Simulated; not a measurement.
He+, configuration 1s1.

All-electron calculation, non-relativistic Kohn-Sham, OLYP, spin-unpolarised, spherical densities, point nucleus; without spin polarisation the odd electron is poorly described. Program: a radial shooting solver on a logarithmic mesh with Libxc functionals.

Energy parts (hartree):
part                    energy
total                 -1.91293
kinetic                1.89777
electron-nucleus      -3.89461
Hartree                0.60228
exchange-correlation  -0.51837

Orbitals (lengths in bohr, moments of r in powers of bohr):
| orbital | occ. | eigenvalue (hartree) | <1/r> | <r^2> |
|---|---|---|---|---|
| 1s | 1 | -1.44373 | 1.947 | 0.8349 |

The highest occupied level is 1s at -39.286 eV. The density falls to 0.001 e/bohr^3 at r = 2.04 bohr. For comparison, the ionisation energy in NIST's Atomic Spectra Database is 54.418 eV (theoretical). In exact Kohn-Sham theory the highest level is minus the ionisation energy, but local and semilocal functionals leave it too shallow, through self-interaction and a potential that decays too fast; potentials with the right tail come closer. Virial ratio -V/T = 2.00799. Summed over all electrons, <r^2> = 0.8349 bohr^2, which gives a Langevin (diamagnetic) susceptibility term of -0.661 x 10^-6 cm^3/mol.

Time and hardware: the run behind this took 0.03 s of wall time on one thread (processor not recorded).
